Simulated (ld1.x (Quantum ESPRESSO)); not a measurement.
Logarithmic derivatives: samarium, TM semilocal

ld1.x (Quantum ESPRESSO) 7.5 input, shortened:

```
&input
   title='Sm', zed=62., rel=1, dft='PBESOL', iswitch=3,
   config='[Xe] 4f6 5d0 6s1 6p0'
 /
 &inputp
   pseudotype=1, tm=.true., lloc=1,
   nlcc=.true., rcore=1.45
 /
4
5S  1  0   2.00   0.00  1.45  1.45  0.0
5D  3  2   0.00   0.00  3.30  3.30  0.0
4F  4  3   6.00   0.00  1.50  1.50  0.0
5P  2  1   6.00   0.00  2.70  2.70  0.0
 &test
   configts(1)='4f6 5s2 5p6 5d0 6s1 6p0'
 /
```

Occupied shells without a wave of their own: 6s. They enter only through the test configuration that unscreens the potential, and ld1.x also counts them in the model core charge.

The phase is arctan(r·u′/u) with u = r·R(r), unwrapped; energies in Ry, scanned from -6 to 5 Ry. A pole is an energy at which the radial function vanishes at the test radius. The pseudo phase is shifted by a multiple of π to meet the all-electron one at the reference energy, and phase errors are pseudo minus all-electron; the curves can meet again beyond the range given. Levels narrower than the energy grid can be missing from the lists of poles.

```json
{"channel": "s", "radius (bohr)": "3.59", "reference energy (Ry)": "-3.64", "poles, all-electron": "-3.62, 0.67", "poles, pseudo": "-3.62, 0.63", "unbroken range about the reference energy with phases within 0.05 rad": "below 2.2", "phase error 1 Ry above the reference energy (rad)": "-0.000"}
{"channel": "p", "radius (bohr)": "3.59", "reference energy (Ry)": "-2.16", "poles, all-electron": "-2.12, 1.57", "poles, pseudo": "-2.12, 1.27", "unbroken range about the reference energy with phases within 0.05 rad": "below -0.5", "phase error 1 Ry above the reference energy (rad)": "-0.006"}
{"channel": "d", "radius (bohr)": "3.59", "reference energy (Ry)": "-0.53", "poles, all-electron": "-0.17, 3.26", "poles, pseudo": "-0.17, 3.29", "unbroken range about the reference energy with phases within 0.05 rad": "below 1.0", "phase error 1 Ry above the reference energy (rad)": "+0.007"}
{"channel": "f", "radius (bohr)": "3.59", "reference energy (Ry)": "-0.63", "poles, all-electron": "-0.62, 1.89", "poles, pseudo": "-0.62, 1.98", "unbroken range about the reference energy with phases within 0.05 rad": "below 0.5", "phase error 1 Ry above the reference energy (rad)": "+0.021"}
```

A Bessel basis up to 400 Ry misses an occupied level by 0.10 Ry, so cutoffs and ghosts were not judged. ld1.x takes every shell without a wave as core, so the model core holds the 6s electrons as well and exchange and correlation see them twice. This cancels in the reference configuration, but the file is broken for other ones, and its errors say nothing about a proper core correction.

Phases in the d channel:

| E (Ry) | all-electron | pseudo |
| --- | --- | --- |
| -6.00 | 1.452 | 1.452 |
| -5.74 | 1.449 | 1.449 |
| -5.48 | 1.446 | 1.446 |
| -5.22 | 1.443 | 1.443 |
| -4.96 | 1.439 | 1.439 |
| -4.70 | 1.435 | 1.435 |
| -4.44 | 1.431 | 1.431 |
| -4.18 | 1.426 | 1.426 |
| -3.92 | 1.420 | 1.420 |
| -3.66 | 1.414 | 1.414 |
| -3.40 | 1.407 | 1.407 |
| -3.14 | 1.399 | 1.399 |
| -2.88 | 1.390 | 1.390 |
| -2.62 | 1.378 | 1.379 |
| -2.36 | 1.365 | 1.365 |
| -2.10 | 1.347 | 1.347 |
| -1.84 | 1.324 | 1.324 |
| -1.58 | 1.291 | 1.292 |
| -1.32 | 1.238 | 1.239 |
| -1.06 | 1.135 | 1.136 |
| -0.80 | 0.806 | 0.808 |
| -0.54 | -0.844 | -0.844 |
| -0.28 | -1.487 | -1.486 |
| -0.02 | -1.651 | -1.649 |
| 0.24 | -1.750 | -1.746 |
| 0.50 | -1.851 | -1.843 |
| 0.76 | -1.998 | -1.982 |
| 1.02 | -2.313 | -2.265 |
| 1.28 | -3.154 | -3.025 |
| 1.54 | -4.031 | -3.962 |
| 1.80 | -4.357 | -4.330 |
| 2.06 | -4.498 | -4.484 |
| 2.32 | -4.576 | -4.567 |
| 2.58 | -4.628 | -4.622 |
| 2.84 | -4.665 | -4.661 |
| 3.10 | -4.696 | -4.693 |
| 3.36 | -4.722 | -4.720 |
| 3.62 | -4.746 | -4.745 |
| 3.88 | -4.771 | -4.771 |
| 4.14 | -4.797 | -4.798 |
| 4.40 | -4.828 | -4.832 |
| 4.66 | -4.867 | -4.875 |
| 4.92 | -4.924 | -4.941 |

The run behind this took 3.5 s of wall time on one thread (processor not recorded).
